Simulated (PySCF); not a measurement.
SMILES O=COC/C=C/CF, C$_{5}$H$_{7}$FO$_{2}$

Geometry:
```json
{"atom": "O1", "x (Å)": "3.686", "y (Å)": "-0.242", "z (Å)": "0.103"}
{"atom": "C2", "x (Å)": "2.911", "y (Å)": "0.651", "z (Å)": "-0.070"}
{"atom": "O3", "x (Å)": "1.594", "y (Å)": "0.562", "z (Å)": "-0.074"}
{"atom": "C4", "x (Å)": "1.045", "y (Å)": "-0.740", "z (Å)": "0.151"}
{"atom": "C5", "x (Å)": "-0.446", "y (Å)": "-0.705", "z (Å)": "0.118"}
{"atom": "C6", "x (Å)": "-1.180", "y (Å)": "0.375", "z (Å)": "-0.090"}
{"atom": "C7", "x (Å)": "-2.674", "y (Å)": "0.382", "z (Å)": "-0.117"}
{"atom": "F8", "x (Å)": "-3.201", "y (Å)": "-0.865", "z (Å)": "0.102"}
{"atom": "H9", "x (Å)": "3.195", "y (Å)": "1.701", "z (Å)": "-0.254"}
{"atom": "H10", "x (Å)": "1.396", "y (Å)": "-1.112", "z (Å)": "1.123"}
{"atom": "H11", "x (Å)": "1.429", "y (Å)": "-1.426", "z (Å)": "-0.616"}
{"atom": "H12", "x (Å)": "-0.913", "y (Å)": "-1.666", "z (Å)": "0.282"}
{"atom": "H13", "x (Å)": "-0.724", "y (Å)": "1.339", "z (Å)": "-0.255"}
{"atom": "H14", "x (Å)": "-3.047", "y (Å)": "0.717", "z (Å)": "-1.093"}
{"atom": "H15", "x (Å)": "-3.077", "y (Å)": "1.037", "z (Å)": "0.666"}
```

Theory: PySCF, GIAO CAM-B3LYP/pcSseg-1 magnetisability, rotational g tensor and spin-rotation constants, non-relativistic, gas phase. Geometry: GFN2-xTB.

Question: Give the nuclear spin-rotation constants along the inertial axes (H = +C I·J) beside the isotropic shieldings.

Answer: Rotational constants 9.4760, 0.7105, 0.6665 GHz. A star marks the isotopologue with that one atom substituted, in its own axes.
```tsv
atom	isotope	Caa (kHz)	Cbb (kHz)	Ccc (kHz)	mean (kHz)	σ (ppm)
F8	19F	0.490	0.313	0.076	0.293	437.0
H9	1H	-0.632	0.042	-0.055	-0.215	23.6
H10	1H	-0.762	-0.042	-0.001	-0.269	26.9
H11	1H	-0.759	-0.042	-0.002	-0.268	26.9
H12	1H	-0.468	0.035	-0.079	-0.170	25.6
H13	1H	-0.434	0.034	-0.082	-0.161	25.7
H14	1H	-0.701	-0.052	0.011	-0.247	26.4
H15	1H	-0.701	-0.052	0.011	-0.247	26.4
O1	17O*	-6.152	-0.389	-0.048	-2.196	-121.2
C2	13C*	4.375	0.272	0.175	1.607	16.6
O3	17O*	-1.421	-0.261	-0.089	-0.591	131.4
C4	13C*	2.220	0.143	0.148	0.837	116.8
C5	13C*	4.305	0.259	0.089	1.551	53.8
C6	13C*	4.277	0.263	0.099	1.546	49.7
C7	13C*	2.498	0.141	0.185	0.941	97.7
```
For the geometry as given, no vibrational averaging.

Question: How do the rotational constants and the g tensor change when H9, H10, H11, H12, H13, H14, H15 are replaced by deuterium?

Answer: Constants 7.2180, 0.6747, 0.6267 GHz; g -0.0863, -0.0122, -0.0058, against -0.1129, -0.0128, -0.0061 before.

The PySCF run behind this (15 atoms in its input) took 59 s on one thread of Arm Neoverse N1, with a peak memory of 0.82 GiB. The host was shared with other jobs.
